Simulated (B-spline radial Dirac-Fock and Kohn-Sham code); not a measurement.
## Binding energies of Th⁵³⁺

System: thorium as Th⁵³⁺, [Kr] 4d1; nuclear rms radius 5.7848 fm (A = 232).

Input file task.json (cfg lists n, l and occupation; rrms is the nuclear radius in fm):

```json
{"items": [{
  "Z": 90,
  "q": 53,
  "cfg": [[1, 0, 2], [2, 0, 2], [2, 1, 6], [3, 0, 2], [3, 1, 6], [3, 2, 10], [4, 0, 2], [4, 1, 6], [4, 2, 1]],
  "A": 232,
  "rrms": 5.7848,
  "do": ["binding"]
}]}
```

Run with: `python xray_run.py task.json out`

Method: multi-electron Dirac-Fock with separately optimised hole states, Breit and Lamb-shift corrections added in first order. Computed with a radial atomic solver. No correlation. Energies are counted from the vacuum level.

All terms are in eV, carry their sign (relaxation lowers the binding energy) and add up to the binding energy; ⟨r⟩ is the mean radius of the orbital in the initial state.

| subshell | −ε (Koopmans) | relaxation | Gaunt | retardation | QED | binding energy | ⟨r⟩ (bohr) |
| --- | --- | --- | --- | --- | --- | --- | --- |
| K | 113292.5 | -65.11 | -496.03 | 48.32 | -236.85 | 112542.8 | 0.014 |
| L1 | 23486.0 | -25.80 | -61.00 | 4.83 | -38.69 | 23365.3 | 0.058 |
| L2 | 22711.0 | -31.01 | -100.84 | 9.68 | -2.63 | 22586.2 | 0.047 |
| L3 | 19268.6 | -25.83 | -65.15 | 15.05 | -4.93 | 19187.8 | 0.057 |
| M1 | 7986.5 | -6.12 | -13.32 | 1.14 | -9.38 | 7958.9 | 0.150 |
| M2 | 7643.9 | -7.07 | -21.47 | 1.83 | -0.92 | 7616.3 | 0.141 |
| M3 | 6820.4 | -5.65 | -13.76 | 3.31 | -1.38 | 6802.9 | 0.158 |
| M4 | 6287.5 | -7.64 | -9.96 | 0.98 | 0.65 | 6271.6 | 0.136 |
| M5 | 6118.6 | -7.04 | -7.21 | 1.07 | 0.22 | 6105.7 | 0.141 |
| N1 | 3742.1 | -0.84 | -4.43 | 0.47 | -3.05 | 3734.2 | 0.302 |
| N2 | 3578.7 | -0.96 | -6.90 | 0.67 | -0.29 | 3571.2 | 0.298 |
| N3 | 3308.7 | -0.77 | -4.48 | 1.19 | -0.45 | 3304.1 | 0.322 |
| N4,5 | 3055.3 | -0.85 | -2.52 | 0.46 | 0.11 | 3052.5 | 0.315 |

For the deepest level, K (1s), the Breit terms make up -0.398 % of the binding energy, QED -0.210 % and orbital relaxation -0.058 %.

Spin-orbit splittings: 2p 3398.4 eV, 3p 813.3 eV, 3d 165.9 eV, 4p 267.1 eV.

Going to the tabulated ground configuration of the next ion removes an electron from N4,5 (4d), computed at 3052.5 eV. NIST lists 3086 ± 5 eV as the ionisation energy of this species (theoretical), +33.47 eV from the computed value. Where a p, d or f shell is open in either ion the computed value averages over both j values and all terms, while the table refers to the lowest levels; that difference holds spin-orbit splitting (largest in heavy or highly charged ions), term energies where several electrons share open shells, and correlation, and it can reach 10 % or more.
